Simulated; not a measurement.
Reactions of CH7NOSi (`CO[SiH2]N`).

Isolated molecules relaxed with PBE0-D4/def2-TZVP; ΔE leaves out vibrations. CBS: MP2 limit from def2 TZ/QZ plus the TZ coupled-cluster correction, frozen cores. This one scheme is used for every species, atoms too. No spin–orbit coupling; open shells (•) take unrestricted orbitals. Spin–orbit coupling would lower the free atoms: a little for Cl, F. Elements past krypton have def2 core potentials. For Ge, Te outer-core shells are correlated without core-valence functions, so the limit isn't a true one: a few kJ/mol of doubt a bond, and 10 to 20 or more in all where bonds break to atoms. Scalar relativity is left out up to krypton. One conformer a species, not always the lowest.

Question: Order these by ΔE at CCSD(T)/CBS, lowest first. (Best estimate.)
A. `CO[SiH2]N` + `[SH][GeH3]` → `CO[SiH2][S][GeH3]` + NH₃
B. `CO[SiH2]N` + `F[C](F)F`• → `CO[SiH2][NH]`• + `FC(F)F`
C. `CO[SiH2]N` + `N[SiH](O)F` → `N[SiH2]O[SiH](N)F` + CH₃OH
D. `CO[SiH2]N` + CH₃OH → `CO[SiH2]OC` + NH₃
E. `CO[SiH2]N` + Cl• → `CO[SiH2][NH]`• + HCl
F. `CO[SiH2]N` + H₂Te → `N[SiH2][TeH]` + CH₃OH
G. `CO[SiH2]N` + F• → `CO[SiH2][NH]`• + H–F

Answer: G (-21.6 kcal/mol), D (-11.5 kcal/mol), C (-4.2 kcal/mol), A (-2.2 kcal/mol), B (+6.4 kcal/mol), F (+10.1 kcal/mol), E (+13.2 kcal/mol).

Largest T1 diagnostic: 0.014, for `F[C](F)F`•.

Wall times of runs on species here (2 to 13 atoms): PBE0-D4/def2-TZVP relaxation (15 runs), 0.65 s to 1.9 min each on 2 to 4 threads, plus one NVIDIA H100 GPU for 3 of the runs; PBE0-D4/def2-TZVP vibrational analysis (12 runs), 1.2 s to 3.4 min each on 2 to 4 threads. They ran on various AMD EPYC, Arm Neoverse and Intel Xeon processors (where recorded). Some hosts and some GPUs were shared, and the program was a development build.
